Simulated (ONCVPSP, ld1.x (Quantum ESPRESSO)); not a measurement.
**Hardness and transferability of assorted potentials**

Generated with ld1.x 7.5 (TM, RRKJ, ultrasoft, PAW), atompaw 4.2 or ONCVPSP 4.0.1. The cutoff is in Ry: for ld1.x and atompaw files where the sum of valence levels is converged to 10 mRy in a Bessel basis, for ONCV files where the hardest occupied wave has 1 mHa per electron of residual kinetic energy. The error is the largest all-electron minus pseudo excitation energy over each file’s own four to seven test configurations (ionisations up to +4, promotions, holes and added fractions of an electron), all of which were solved. The labels leave out finer settings (local radius, basis sizes, second energies), which also bear on the numbers. Spin-polarised tests are not counted. The rows are a selection from randomly drawn settings: files with unsolved tests, undetermined cutoffs or missed reference levels are left out.

A true bound ghost makes a file unfit for plane-wave use even where its test errors are small: the radial tests pick states by their node count and pass the ghost by.

```csv
element,potential,cutoff (Ry),largest error (meV),bound ghosts
K,"ONCV, revPBE, scalar-relativistic, rc 1.50/1.55/4.00 (spd), local smoothed, core correction yes, reference 3s2 3p6 3d1, qcut 7.9/7.6/2, projectors 1/1/2",43,+15,none
Kr,"TM, LDA (PZ), scalar-relativistic, rc 1.28/1.76/1.90 (spd), local d, core correction no, reference 4s2 4p4",50,+19,none
Mo,"ONCV, PW91, scalar-relativistic, rc 1.90/1.80/2.60 (spd), local smoothed, core correction no, reference 4s2 4p6 4d4, qcut 4.8/9.1/5.6, projectors 3/2/1",51,+40,none
I,"ONCV, PBE, non-relativistic, rc 1.95/1.75/1.85 (spd), local smoothed, core correction no, reference 5s1.5 5p5.5, qcut 2.9/4.5/5.8, projectors 2/2/2",102,-14,"p, d"
Hf,"ONCV, PBE, scalar-relativistic, rc 1.80/1.45/2.50 (spd), local smoothed, core correction yes, reference 5s2 5p6 5d3 6s1, qcut 7.9/5.9/5.1, projectors 2/1/3",63,+8.4,none
W,"ONCV, PBE, scalar-relativistic, rc 1.85/1.85/1.90 (spd), local smoothed, core correction yes, reference 5s2 5p6 5d4, qcut 5.3/6.6/5.9, projectors 3/1/2",28,-224,none
Fr,"ONCV, BLYP, scalar-relativistic, rc 3.30/2.85/2.55 (spd), local smoothed, core correction no, reference 6s2 6p6 7s0.5, qcut 4.8/5.2/3.4, projectors 2/3/2",15,-1.2,none
Cf,"ONCV, PBE, scalar-relativistic, rc 2.35/2.80/2.60/1.55 (spdf), local smoothed, core correction yes, reference 5f10 6s2 6p6 7s1 7p1, qcut 5.5/4.1/4.2/10.3, projectors 3/2/2/2",96,-83,none
```

Task: Fill in the row for Co: RRKJ, PBEsol, scalar-relativistic, rc 2.50/2.40/1.45 (spd), local s, core correction yes, reference 3d7 4s1 4p1.

Result: cutoff 90 Ry, largest error -1745 meV, bound ghosts: none.

Timing: 9 timed runs behind this took 1.9 to 13 s of wall time each (median 4.1 s), on one thread (processor not recorded).
